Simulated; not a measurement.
Relaxation of C2H6N (intended: SMILES CC[NH]; flat 2D drawing taken as the geometry). Method: PBE0-D3(BJ)/def2-TZVP, unrestricted.

Input:
```yaml
crystal:
  periodic: [false, false, false]
  atoms:
    - { symbol: C, position_ang: [-1.0547, 0.2024, 0.0] }
    - { symbol: C, position_ang: [0.3456, -0.2018, 0.0] }
    - { symbol: N, position_ang: [1.7459, -0.6061, 0.0] }
    - { symbol: H, position_ang: [-2.0987, 0.5038, 0.0] }
    - { symbol: H, position_ang: [-0.7537, 1.2452, 0.0] }
    - { symbol: H, position_ang: [-1.3558, -0.8405, 0.0] }
    - { symbol: H, position_ang: [0.0379, -1.2678, 0.0] }
    - { symbol: H, position_ang: [0.6534, 0.8643, 0.0] }
    - { symbol: H, position_ang: [2.4802, 0.1006, 0.0] }
basis:
  gaussian: { orbitals: def2-TZVP }
hamiltonian:
  xc: pbe0
  dispersion: d3bj
magnetization:
  spin_polarized: true
  initial_magnetization: 1
relax:
  f_tol: 0.004
  max_steps: 150
  escape_saddle: false
```

Output:

```
[...]
these checks for a lower state are left out or cut short: starts, cluster_reference, orbital_swaps, neighbouring_geometries, increment
integrals: 0.03 GiB planned
779 factors; their error is unknown
mean field: 0.45 GiB planned
mean field -3655.84402774 eV, -134.3497899994 hartree, gradient 1.5e-5 eV, S^2 0.754659; 0 other end points of the search recorded, 0 dependent functions left out
the calculation of the forces begins
reference -3655.84405641 eV, -134.3497910529 hartree; 13, 12 occupied and 116, 117 virtual orbitals, 779 factors
relax step 146: F+E_penalty+E_count = -3655.92899745 eV  Δ(F+E_penalty+E_count) = -6.536e-5 eV  max|allowed force component| = 1.525e-2 eV/Å  Δτ_max = 0.0044 Å  (40 SCF iters, accepted)
these checks for a lower state are left out or cut short: starts, cluster_reference, orbital_swaps, neighbouring_geometries, increment
integrals: 0.03 GiB planned
779 factors; their error is unknown
mean field: 0.45 GiB planned
mean field evaluation 1088: about -3655.8440 eV, gradient 1.4e-5 eV
mean field -3655.84403377 eV, -134.3497902210 hartree, gradient 1.4e-5 eV, S^2 0.754659; 0 other end points of the search recorded, 0 dependent functions left out
the calculation of the forces begins
reference -3655.84406241 eV, -134.3497912734 hartree; 13, 12 occupied and 116, 117 virtual orbitals, 779 factors
relax step 147: F+E_penalty+E_count = -3655.92914510 eV  Δ(F+E_penalty+E_count) = -1.476e-4 eV  max|allowed force component| = 1.419e-2 eV/Å  Δτ_max = 0.0175 Å  (38 SCF iters, accepted)
these checks for a lower state are left out or cut short: starts, cluster_reference, orbital_swaps, neighbouring_geometries, increment
integrals: 0.03 GiB planned
779 factors; their error is unknown
mean field: 0.45 GiB planned
mean field -3655.84427358 eV, -134.3497990338 hartree, gradient 2.6e-5 eV, S^2 0.754655; 0 other end points of the search recorded, 0 dependent functions left out
the calculation of the forces begins
reference -3655.84430211 eV, -134.3498000821 hartree; 13, 12 occupied and 116, 117 virtual orbitals, 779 factors
relax step 148: F+E_penalty+E_count = -3655.92959468 eV  Δ(F+E_penalty+E_count) = -4.496e-4 eV  max|allowed force component| = 8.904e-2 eV/Å  Δτ_max = 0.0731 Å  (36 SCF iters, accepted)
these checks for a lower state are left out or cut short: starts, cluster_reference, orbital_swaps, neighbouring_geometries, increment
integrals: 0.03 GiB planned
779 factors; their error is unknown
mean field: 0.45 GiB planned
mean field -3655.84292558 eV, -134.3497494959 hartree, gradient 2.0e-5 eV, S^2 0.754658; 0 other end points of the search recorded, 0 dependent functions left out
the calculation of the forces begins
reference -3655.84295435 eV, -134.3497505530 hartree; 13, 12 occupied and 116, 117 virtual orbitals, 779 factors
relax step 149: F+E_penalty+E_count = -3655.92821383 eV  Δ(F+E_penalty+E_count) = +1.381e-3 eV  max|allowed force component| = 2.745e-1 eV/Å  Δτ_max = 0.1098 Å  (36 SCF iters, rejected (line search))
these checks for a lower state are left out or cut short: starts, cluster_reference, orbital_swaps, neighbouring_geometries, increment
integrals: 0.03 GiB planned
779 factors; their error is unknown
mean field: 0.45 GiB planned
mean field -3655.84287793 eV, -134.3497477445 hartree, gradient 2.4e-5 eV, S^2 0.754648; 0 other end points of the search recorded, 0 dependent functions left out
the calculation of the forces begins
reference -3655.84290650 eV, -134.3497487947 hartree; 13, 12 occupied and 116, 117 virtual orbitals, 779 factors
relax step 150: F+E_penalty+E_count = -3655.92791526 eV  Δ(F+E_penalty+E_count) = +1.679e-3 eV  max|allowed force component| = 4.325e-1 eV/Å  Δτ_max = 0.0549 Å  (36 SCF iters, rejected (line search))
Unfinished report: …
this run last wrote the structure of step 148 to last_step.txt
Error: geometry relaxation did not converge after 150 steps: max|allowed force component| = 8.90e-2 eV/Å (threshold 4.0e-3). Raise `relax.max_steps` over both its present limit and 150, loosen `relax.f_tol`, or start from a geometry closer to equilibrium. Where this run's directory can be resumed (`checkpoint.write`), a resume goes on for up to `relax.max_steps` more
```

The run did not converge; its last values are not results. From the flat start the C–C bond broke early on, so the steps shown are those of a loosely bound pair, CH3 and CH2=NH, not of the intended radical. Cause: geometry relaxation did not converge after 150 steps: max|allowed force component| = 8.90e-2 eV/Å (threshold 4.0e-3). Raise `relax.max_steps` over both its present limit and 150, loosen `relax.f_tol`, or start from a geometry closer to equilibrium. Where ….
